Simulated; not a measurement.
Reactions of FH3NNbO2 (`[NH]=[Nb]([OH])([OH])[F]`).

Gas-phase electronic energies from the program, PBE0-D4/def2-TZVP geometries. CBS: MP2 limit from def2 TZ/QZ plus the TZ coupled-cluster correction, frozen cores. This one scheme is used for every species. Functionals use def2-TZVPP. def2 core potentials past Kr. For Nb outer-core shells are correlated without core-valence functions, which leaves a few kJ/mol of doubt a bond. One conformer a species, not always the lowest.

```csv
reaction,CCSD(T)/CBS(def2) (kJ/mol)
`[NH]=[Nb]([OH])([OH])[F]` + NH₃ → `[NH]=[Nb]([NH2])([OH])[OH]` + H–F,82
`[NH]=[Nb]([OH])([OH])[F]` + dimethylamine → `C[N](C)[Nb](=[NH])([OH])[F]` + H₂O,22
`[NH]=[Nb]([OH])([OH])[F]` + H₂O → `[NH]=[Nb]([OH])([OH])[OH]` + H–F,66
`[NH]=[Nb]([OH])([OH])[F]` + CH₃OH → `C[O][Nb](=[NH])([OH])[F]` + H₂O,?
`[NH]=[Nb]([OH])([OH])[F]` + NH₃ → `[NH]=[Nb]([NH2])([OH])[F]` + H₂O,44
```

Task: Fill in the missing values. (Estimate.)

Result: Computed: `[NH]=[Nb]([OH])([OH])[F]` + CH₃OH → `C[O][Nb](=[NH])([OH])[F]` + H₂O: -15.3 kJ/mol.

Largest T1 diagnostic: 0.021, for `[NH]=[Nb]([OH])([OH])[OH]`.

Wall times of runs on species here: PBE0-D4/def2-TZVP vibrational analysis (9 runs), 0.8 s to 1.8 min each. They ran on 2 to 4 threads of various AMD EPYC and Intel Xeon processors (where recorded). Some shared hosts; development build.
